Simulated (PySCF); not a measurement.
An unknown is described by computed data only.

Formula: C2H11B2PSi.

* Valence photoelectron: vertical ionisation energy: 8.99 eV [ΔSCF wB97X-D/def2-SVPD]
* 13C NMR: chemical shifts (computed TMS as zero) by class: 16.0 (2 C) ppm [GIAO PBE0/pcSseg-1]
* UV, first state: lowest singlet excitation: 4.52 eV (274 nm, f = 0.017) [TDDFT wB97X-D/def2-SVPD]
* Polarisability: 113.5 au [wB97X-D/def2-SVPD]
* Rotational structure: rotational constants A, B, C: 4.279, 0.900, 0.797 GHz [PBE0-D3(BJ)/def2-SVP]
* 1H NMR: chemical shifts (computed TMS as zero) by class: 9.98 (1 H), 4.25 (3 H), 3.00 (1 H), 1.06 (6 H) ppm [GIAO PBE0/pcSseg-1]
* NMR, other nuclei: isotropic shieldings of nuclei other than C and H, by class: 0 (1 B), 1 (1 B), 431 (1 Si), 504 (1 P) ppm [GIAO PBE0/pcSseg-1]
* UV, strongest line: among the 10 lowest singlet transitions: S3 at 5.45 eV (228 nm, f = 0.114) [TDDFT wB97X-D/def2-SVPD]
* Triplet: lowest triplet excitation (Tamm–Dancoff): 3.75 eV [TDA wB97X-D/def2-SVPD]
* Dipole: 0.88 D [wB97X-D/def2-SVPD]

The electronic properties come from PySCF, for the isolated species, density fitting. Levels stand in brackets. One conformer (not necessarily the lowest) at the PBE0-D3(BJ)/def2-SVP geometry, without solvent, vibrations or thermal averaging. Each NMR value is the plain mean over a class of atoms that symmetry, rotation or inversion makes alike.

**Question.** Propose a structure and show how it fits.

**Answer.** Numbering: `[CH3:1][B:2]([CH3:3])[BH:4][PH:5][SiH3:6]`. 2 carbons fall into 1 class: sp3 carbon bound to boron [C1/C3] (16.0 ppm, 2 C). Hydrogen classes from least to most shielded: 1 H on a three-coordinate boron, B4 (9.98 ppm), 3 H on an SiH3 silicon, Si6 (4.25 ppm), 1 H on a three-coordinate phosphorus, P5 (3.00 ppm), 6 H on 2 like atoms (sp3 carbon bound to boron), C1/C3 (1.06 ppm, a mean of values up to 0.8 ppm apart in this geometry). The other shieldings belong to: 0 ppm, three-coordinate boron [B4]; 1 ppm, three-coordinate boron [B2]; 431 ppm, SiH3 silicon [Si6]; 504 ppm, three-coordinate phosphorus [P5]. The first electron is taken from the HOMO, whose largest Löwdin shares are 0.49 on the three-coordinate phosphorus, 0.19 on a three-coordinate boron, 0.08 on a three-coordinate boron and 0.07 on the SiH3 silicon. The optimised geometry has point group C1 and is an asymmetric top. Structure: `CB(C)BP[SiH3]`. The assignments are read from this structure; whether some other isomer fits the data as well wasn't checked.

The values belong to the conformer `[CH3:1][B:2]([CH3:3])[BH:4][PH:5][SiH3:6]`: C1–B2–B4–P5 76°, B2–B4–P5–Si6 135°.

Wall times with 17 atoms in the input: PBE0/pcSseg-1 NMR shielding, 22 s; PBE0-D3(BJ)/def2-SVP geometry optimisation, 1.7 min; TDDFT wB97X-D/def2-SVPD, 2.2 min. They ran on one thread (processor not recorded). This isn't a like-for-like benchmark.
